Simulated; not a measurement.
The numbers below are computed, except where a source is named.
All-electron atom: Po IV in [Hg] 6p1.

Level of theory: Dirac Kohn-Sham, PBE, spin-unpolarised, spherical densities, finite nucleus; open shells fill j = l - 1/2 first; Fermi nuclear charge, rms radius 5.5628 fm (a radial shooting solver on a logarithmic mesh with Libxc functionals).

Energy parts (hartree):
total: -22238.5389
kinetic: 26094.5646
electron-nucleus: -56366.4421
Hartree: 8439.5010
exchange-correlation: -406.1624

Orbitals (lengths in bohr, moments of r in powers of bohr; <r^-3> diverges for s and p1/2; r(90%) holds 90 % of the orbital's charge):
| orbital | occ. | eigenvalue (hartree) | <r^-3> | <r^4> | <r> | r(90%) |
|---|---|---|---|---|---|---|
| 1s1/2 | 2 | -3420.035 | - | 3.139e-07 | 0.01554 | 0.0285 |
| 2s1/2 | 2 | -617.6021 | - | 0.00004450 | 0.06468 | 0.102 |
| 2p1/2 | 2 | -594.0062 | - | 0.00002605 | 0.05291 | 0.0887 |
| 2p3/2 | 4 | -503.7456 | 25480 | 0.00004326 | 0.06208 | 0.101 |
| 3s1/2 | 2 | -150.6723 | - | 0.001600 | 0.1681 | 0.248 |
| 3p1/2 | 2 | -139.9257 | - | 0.001378 | 0.1587 | 0.239 |
| 3p3/2 | 4 | -119.6471 | 6077 | 0.002000 | 0.1754 | 0.263 |
| 3d3/2 | 4 | -101.9818 | 1070 | 0.001301 | 0.1521 | 0.237 |
| 3d5/2 | 6 | -97.69905 | 863.6 | 0.001452 | 0.1571 | 0.243 |
| 4s1/2 | 2 | -35.84590 | - | 0.03446 | 0.3700 | 0.530 |
| 4p1/2 | 2 | -31.13761 | - | 0.03604 | 0.3704 | 0.538 |
| 4p3/2 | 4 | -26.10675 | 1516 | 0.05123 | 0.4052 | 0.587 |
| 4d3/2 | 4 | -18.43432 | 244.0 | 0.05785 | 0.4079 | 0.607 |
| 4d5/2 | 6 | -17.49537 | 192.3 | 0.06413 | 0.4189 | 0.623 |
| 4f5/2 | 6 | -7.51785 | 43.53 | 0.08907 | 0.4260 | 0.672 |
| 5s1/2 | 2 | -7.34096 | - | 0.7716 | 0.8102 | 1.15 |
| 4f7/2 | 8 | -7.29812 | 41.15 | 0.09411 | 0.4321 | 0.682 |
| 5p1/2 | 2 | -5.68149 | - | 1.011 | 0.8592 | 1.23 |
| 5p3/2 | 4 | -4.68383 | 297.0 | 1.493 | 0.9462 | 1.36 |
| 5d3/2 | 4 | -2.33646 | 34.08 | 3.617 | 1.143 | 1.70 |
| 5d5/2 | 6 | -2.20836 | 26.28 | 4.127 | 1.180 | 1.76 |
| 6s1/2 | 2 | -1.58723 | - | 25.15 | 1.933 | 2.76 |
| 6p1/2 | 1 | -1.18886 | - | 44.36 | 2.214 | 3.19 |
| 6p3/2 | 0 | -1.05599 | 39.58 | 64.16 | 2.436 | 3.50 |

The highest occupied level is 6p1/2 at -32.351 eV. The density falls to 0.001 e/bohr^3 at r = 3.61 bohr. The electron density at the nucleus is 3.216e+06 e/bohr^3. For comparison, the ionisation energy in NIST's Atomic Spectra Database is 36 eV (theoretical). In exact Kohn-Sham theory the highest level is minus the ionisation energy, but local and semilocal functionals leave it too shallow, through self-interaction and a potential that decays too fast; potentials with the right tail come closer.

Beside tabulated values, note that spin-unpolarised runs miss the spin-polarisation part of the exchange energy of open shells.

Cost: the calculation behind this took 0.17 s of wall time on one thread (processor not recorded).
